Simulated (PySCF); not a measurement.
Isomers of C6H14ClFSi.

All values: PBE0/pcSseg-1 (PySCF) at GFN2-xTB geometries, gas phase, one conformer each.

Task: Rank by the lowest IAO charge on any atom, highest value first.
A. `[CH3:1][SiH2:2][C@@H:3]([Cl:4])[C@@H:5]([CH3:6])[C@H:7]([CH3:8])[F:9]` with C1–Si2–C3–Cl4 65°, Si2–C3–C5–C6 -52°, C3–C5–C7–C8 171°
B. `[CH3:1][CH2:2][C@@H:3]([F:4])[CH2:5][C@@H:6]([CH3:7])[SiH2:8][Cl:9]` with C1–C2–C3–F4 62°, C2–C3–C5–C6 175°, C3–C5–C6–C7 -71°, C5–C6–Si8–Cl9 161°
C. `[CH3:1][CH2:2][Si@@H:3]([F:4])[CH2:5][C@@H:6]([CH3:7])[CH2:8][Cl:9]` with C1–C2–Si3–F4 174°, C2–Si3–C5–C6 -152°, Si3–C5–C6–C7 178°, C5–C6–C8–Cl9 -55°

Result: B (-0.421 e), C (-0.567 e), A (-0.711 e).

Task: Rank by the lowest Hirshfeld charge on any atom, highest value first.
A. `[CH3:1][SiH2:2][C@@H:3]([Cl:4])[C@@H:5]([CH3:6])[C@H:7]([CH3:8])[F:9]` with C1–Si2–C3–Cl4 65°, Si2–C3–C5–C6 -52°, C3–C5–C7–C8 171°
B. `[CH3:1][CH2:2][Si@@H:3]([F:4])[CH2:5][C@H:6]([CH3:7])[CH2:8][Cl:9]` with C1–C2–Si3–F4 176°, C2–Si3–C5–C6 -173°, Si3–C5–C6–C7 -165°, C5–C6–C8–Cl9 61°
C. `[CH3:1][CH2:2][C@@H:3]([F:4])[CH2:5][C@@H:6]([CH3:7])[SiH2:8][Cl:9]` with C1–C2–C3–F4 62°, C2–C3–C5–C6 175°, C3–C5–C6–C7 -71°, C5–C6–Si8–Cl9 161°
D. `[CH3:1][CH:2]([CH3:3])[C@@:4]([SiH3:5])([CH2:6][F:7])[CH2:8][Cl:9]` with C1–C2–C4–Si5 79°, C2–C4–C6–F7 -162°, C2–C4–C8–Cl9 -59°

Result: D (-0.126 e), C (-0.142 e), B (-0.201 e), A (-0.212 e).

Task: Rank by dipole moment, highest first.
A. `[CH3:1][CH:2]([CH3:3])[C@@:4]([F:5])([SiH3:6])[CH2:7][CH2:8][Cl:9]` with C1–C2–C4–F5 -176°, C2–C4–C7–C8 169°, C4–C7–C8–Cl9 -178°
B. `[CH3:1][SiH2:2][C@@H:3]([Cl:4])[C@@H:5]([CH3:6])[C@H:7]([CH3:8])[F:9]` with C1–Si2–C3–Cl4 65°, Si2–C3–C5–C6 -52°, C3–C5–C7–C8 171°
C. `[CH3:1][CH:2]([CH3:3])[SiH2:4][C@:5]([CH3:6])([Cl:7])[CH2:8][F:9]` with C1–C2–Si4–C5 61°, C2–Si4–C5–C6 47°, Si4–C5–C8–F9 -60°
D. `[CH3:1][CH2:2][C@@H:3]([F:4])[CH2:5][C@@H:6]([CH3:7])[SiH2:8][Cl:9]` with C1–C2–C3–F4 62°, C2–C3–C5–C6 175°, C3–C5–C6–C7 -71°, C5–C6–Si8–Cl9 161°
E. `[CH3:1][CH2:2][Si@@H:3]([F:4])[CH2:5][C@H:6]([CH3:7])[CH2:8][Cl:9]` with C1–C2–Si3–F4 176°, C2–Si3–C5–C6 -173°, Si3–C5–C6–C7 -165°, C5–C6–C8–Cl9 61°
F. `[CH3:1][SiH2:2][C@@H:3]([Cl:4])[C@@H:5]([CH3:6])[C@@H:7]([CH3:8])[F:9]` with C1–Si2–C3–Cl4 55°, Si2–C3–C5–C6 -52°, C3–C5–C7–C8 168°

Result: D (3.53 D), E (2.75 D), A (2.47 D), B (1.98 D), F (1.75 D), C (1.09 D).

All values together:

```tsv
SMILES	μ (D)	HOMO (eV)	LUMO (eV)	lowest IAO charge (e)	highest IAO charge (e)	lowest Hirshfeld charge (e)	highest Hirshfeld charge (e)
CC[C@@H](F)C[C@H](C)[SiH2]Cl	3.51	-8.19	0.94	-0.421 (C)	+0.787 (Si)	-0.131 (Cl)	+0.323 (Si)
C[SiH2][C@@H](Cl)[C@@H](C)[C@H](C)F	1.98	-7.92	0.55	-0.711 (C)	+0.753 (Si)	-0.212 (C)	+0.330 (Si)
C[C@@H]([SiH3])[C@@](C)(CF)CCl	1.75	-8.31	0.51	-0.424 (C)	+0.568 (Si)	-0.128 (C)	+0.300 (Si)
CC[Si@@H](F)C[C@H](C)CCl	2.75	-8.18	0.67	-0.570 (C)	+1.201 (Si)	-0.201 (F)	+0.443 (Si)
CC[C@@](C)([SiH3])[C@@](C)(F)Cl	2.04	-8.47	0.42	-0.431 (C)	+0.570 (Si)	-0.134 (C)	+0.301 (Si)
CC[C@@H](F)C[C@@H](C)[SiH2]Cl	3.53	-8.14	0.91	-0.421 (C)	+0.789 (Si)	-0.142 (Cl)	+0.322 (Si)
CC(C)[SiH2][C@](C)(Cl)CF	1.09	-7.88	0.36	-0.418 (C)	+0.732 (Si)	-0.129 (C)	+0.317 (Si)
CC(C)[C@@](F)([SiH3])CCCl	2.47	-8.34	0.51	-0.421 (C)	+0.553 (Si)	-0.125 (C)	+0.300 (Si)
C[SiH2][C@@H](Cl)[C@@H](C)[C@@H](C)F	1.75	-7.91	0.50	-0.715 (C)	+0.760 (Si)	-0.218 (C)	+0.326 (Si)
C[SiH2][C@@H](Cl)[C@H](C)[C@@H](C)F	1.67	-7.83	0.63	-0.713 (C)	+0.764 (Si)	-0.212 (C)	+0.335 (Si)
CC(C)[C@@]([SiH3])(CF)CCl	1.95	-8.12	0.42	-0.422 (C)	+0.587 (Si)	-0.126 (C)	+0.301 (Si)
CC[Si@@H](F)C[C@@H](C)CCl	1.70	-8.21	0.54	-0.567 (C)	+1.194 (Si)	-0.211 (F)	+0.437 (Si)
```

Conformers: `[CH3:1][CH2:2][C@@H:3]([F:4])[CH2:5][C@H:6]([CH3:7])[SiH2:8][Cl:9]` with C1–C2–C3–F4 63°, C2–C3–C5–C6 171°, C3–C5–C6–C7 -178°, C5–C6–Si8–Cl9 164°; `[CH3:1][SiH2:2][C@@H:3]([Cl:4])[C@@H:5]([CH3:6])[C@H:7]([CH3:8])[F:9]` with C1–Si2–C3–Cl4 65°, Si2–C3–C5–C6 -52°, C3–C5–C7–C8 171°; `[CH3:1][C@@H:2]([SiH3:3])[C@@:4]([CH3:5])([CH2:6][F:7])[CH2:8][Cl:9]` with C1–C2–C4–C5 70°, C2–C4–C6–F7 -49°, C2–C4–C8–Cl9 -173°; `[CH3:1][CH2:2][Si@@H:3]([F:4])[CH2:5][C@H:6]([CH3:7])[CH2:8][Cl:9]` with C1–C2–Si3–F4 176°, C2–Si3–C5–C6 -173°, Si3–C5–C6–C7 -165°, C5–C6–C8–Cl9 61°; `[CH3:1][CH2:2][C@@:3]([CH3:4])([SiH3:5])[C@@:6]([CH3:7])([F:8])[Cl:9]` with C1–C2–C3–C4 -179°, C2–C3–C6–C7 169°; `[CH3:1][CH2:2][C@@H:3]([F:4])[CH2:5][C@@H:6]([CH3:7])[SiH2:8][Cl:9]` with C1–C2–C3–F4 62°, C2–C3–C5–C6 175°, C3–C5–C6–C7 -71°, C5–C6–Si8–Cl9 161°; `[CH3:1][CH:2]([CH3:3])[SiH2:4][C@:5]([CH3:6])([Cl:7])[CH2:8][F:9]` with C1–C2–Si4–C5 61°, C2–Si4–C5–C6 47°, Si4–C5–C8–F9 -60°; `[CH3:1][CH:2]([CH3:3])[C@@:4]([F:5])([SiH3:6])[CH2:7][CH2:8][Cl:9]` with C1–C2–C4–F5 -176°, C2–C4–C7–C8 169°, C4–C7–C8–Cl9 -178°; `[CH3:1][SiH2:2][C@@H:3]([Cl:4])[C@@H:5]([CH3:6])[C@@H:7]([CH3:8])[F:9]` with C1–Si2–C3–Cl4 55°, Si2–C3–C5–C6 -52°, C3–C5–C7–C8 168°; `[CH3:1][SiH2:2][C@@H:3]([Cl:4])[C@H:5]([CH3:6])[C@@H:7]([CH3:8])[F:9]` with C1–Si2–C3–Cl4 70°, Si2–C3–C5–C6 -65°, C3–C5–C7–C8 178°; `[CH3:1][CH:2]([CH3:3])[C@@:4]([SiH3:5])([CH2:6][F:7])[CH2:8][Cl:9]` with C1–C2–C4–Si5 79°, C2–C4–C6–F7 -162°, C2–C4–C8–Cl9 -59°; `[CH3:1][CH2:2][Si@@H:3]([F:4])[CH2:5][C@@H:6]([CH3:7])[CH2:8][Cl:9]` with C1–C2–Si3–F4 174°, C2–Si3–C5–C6 -152°, Si3–C5–C6–C7 178°, C5–C6–C8–Cl9 -55°.

Timing: 12 timed runs behind this (PBE0/pcSseg-1 NMR shielding; inputs of 23 atoms) took 80 s to 2.1 min of wall time each (median 1.7 min), on one thread of Arm Neoverse N1 or Arm Neoverse V1. The hosts were shared with other jobs, which can slow a run.
